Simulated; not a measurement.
FK (SMILES [F][K]), singlet, geometry from GFN2-xTB (such geometries of metal compounds can be far from the true shape).

Here is a job for the program.
Input:
```yaml
crystal:
  periodic: [false, false, false]
  atoms:
    - {symbol: K, position_ang: [-0.00000000, -0.00000000, -0.64992819]}
    - {symbol: F, position_ang: [0.00000000, 0.00000000, 1.37207062]}
basis:
  gaussian:
    orbitals: STO-3G
hamiltonian:
  xc: pbe0
accuracy: high
```

**Question.** Give the number of basis functions at the level PBE0/STO-3G run with an electronic-structure code.

**Answer.** 18

**Question.** Give the total energy at the level PBE0/STO-3G.

**Answer.** -691.858673 Ha
